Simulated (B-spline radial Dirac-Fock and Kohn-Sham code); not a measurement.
Cf: photoemission with Cu Kα (8047.8 eV) photons

System: atomic californium in the configuration [Rn] 5f8 6d2 7s2 (not the ground configuration).

Method: the independent-particle Dirac-Slater model, thresholds from Dirac-Fock. Computed with a radial finite-basis atomic code. The asymmetry parameter β is from the dipole term alone. Kinetic energies are from the vacuum level. Open shells are spread statistically over j, without multiplet splitting.

The last column is dσ/dΩ = σ/(4π) · [1 − (β/2) P₂(cos θ)] at θ = 0° from the beam of unpolarised light.

| subshell | electrons | binding (eV) | kinetic (eV) | σ (kb) | β | dσ/dΩ (kb/sr) |
| --- | --- | --- | --- | --- | --- | --- |
| 3s | 2 | 6785.7 | 1262.1 | 7.46 | 1.65 | 0.105 |
| 3p1/2 | 2 | 6371.5 | 1676.3 | 11.3 | 1.34 | 0.297 |
| 3p3/2 | 4 | 5143.3 | 2904.5 | 26.9 | 1.46 | 0.576 |
| 3d3/2 | 4 | 4503.2 | 3544.6 | 29.1 | 1.21 | 0.912 |
| 3d5/2 | 6 | 4266.4 | 3781.4 | ? | ? | ? |
| 4s | 2 | 1838.2 | 6209.6 | 2.66 | 1.73 | 0.0285 |
| 4p1/2 | 2 | 1647.2 | 6400.6 | 3.54 | 1.68 | 0.0449 |
| 4p3/2 | 4 | 1314.0 | 6733.8 | 7.25 | 1.71 | 0.0828 |
| 4d3/2 | 4 | 1013.1 | 7034.7 | 5.99 | 1.43 | 0.137 |
| 4d5/2 | 6 | 953.3 | 7094.5 | 7.71 | 1.32 | 0.208 |
| 4f5/2 | 6 | 555.3 | 7492.5 | 1.70 | 0.95 | 0.0708 |
| 4f7/2 | 8 | 539.4 | 7508.4 | 2.05 | 0.91 | 0.0887 |
| 5s | 2 | 438.5 | 7609.3 | 0.761 | 1.74 | 0.00773 |
| 5p1/2 | 2 | 359.0 | 7688.8 | 0.940 | 1.71 | 0.0108 |
| 5p3/2 | 4 | 275.5 | 7772.3 | 1.83 | 1.75 | 0.0183 |
| 5d3/2 | 4 | 156.3 | 7891.5 | 1.26 | 1.45 | 0.0273 |
| 5d5/2 | 6 | 143.7 | 7904.1 | 1.60 | 1.32 | 0.0430 |
| 5f5/2 | 3.43 | 17.00 | 8030.8 | 0.128 | 0.95 | 0.00537 |
| 5f7/2 | 4.57 | 15.17 | 8032.6 | 0.151 | 0.90 | 0.00660 |
| 6s | 2 | 71.94 | 7975.9 | 0.164 | 1.75 | 0.00165 |
| 6p1/2 | 2 | 45.60 | 8002.2 | 0.174 | 1.72 | 0.00195 |
| 6p3/2 | 4 | 30.95 | 8016.8 | 0.300 | 1.76 | 0.00291 |
| 6d3/2 | 0.8 | 5.42 | 8042.4 | 0.0186 | 1.46 | 0.000402 |
| 6d5/2 | 1.2 | 4.93 | 8042.9 | 0.0210 | 1.32 | 0.000564 |
| 7s | 2 | 6.23 | 8041.6 | 0.0165 | 1.75 | 0.000165 |

Q: What are σ and β for 3d5/2?

A: σ = 37.5 kb, the largest of all subshells and 25 % of the total, and β = 1.24, which gives dσ/dΩ = 1.14 kb/sr.
